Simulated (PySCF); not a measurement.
A species of formula C3H7B has this rotational fingerprint, computed with PBE0-D3(BJ)/def2-SVP geometry optimisation, gas phase (PySCF):

```
Rotational constants : A = 26868, B = 4187, C = 3976 MHz
Dipole components    : |μa| = 0.03 D, |μb| = 0.34 D, |μc| = 0.44 D
Inertial defect      : -12.42 u·Å²
κ                    : -0.98
```

Question: Which candidate fits, each taken in the one conformer that was computed?
A. `B/C=C\C`
B. `BC(=C)C`
C. `[BH2:1][CH2:2][CH:3]=[CH2:4]` with H–B1–C2–C3 -22° and 164°, B1–C2–C3–C4 -130°
D. `[BH2:1][CH:2]1[CH2:3][CH2:4]1` with H–B1–C2–C3 35° and -145°

Answer: C. It is BCC=C, a near-prolate asymmetric top, point group C1. The candidates at the same level (rigid rotor, commonest isotopes):

| SMILES | A (MHz) | B (MHz) | C (MHz) | μa (D) | μb (D) | μc (D) | Δ (u·Å²) | point group | rotor |
| --- | --- | --- | --- | --- | --- | --- | --- | --- | --- |
| BC1CC1 | 16109 | 6582 | 6000 | 1.26 | 0.01 | 0.32 | -23.92 | – | asymmetric top |
| B/C=C\C | 16763 | 5428 | 4207 | 1.85 | 0.62 | 0.00 | -3.13 | Cs | asymmetric top |
| BCC=C | 26868 | 4187 | 3976 | 0.03 | 0.34 | 0.44 | -12.42 | C1 | near-prolate asymmetric top |
| BC(=C)C | 9908 | 8307 | 4649 | 0.79 | 0.87 | 0.00 | -3.13 | – | asymmetric top |

`BC1CC1` has B 57 % too high; `BC(=C)C` has B 98 % too high; `B/C=C\C` has A 38 % too low. No structure here is proved a minimum.

Cost: 4 timed runs behind this (PBE0-D3(BJ)/def2-SVP geometry optimisation; inputs of 11 atoms) needed 8.1 to 32 s of wall time each, on one thread of AMD EPYC 7R43 or Intel Xeon 6975P-C (where recorded). Some hosts were shared with other jobs, which can slow a run.
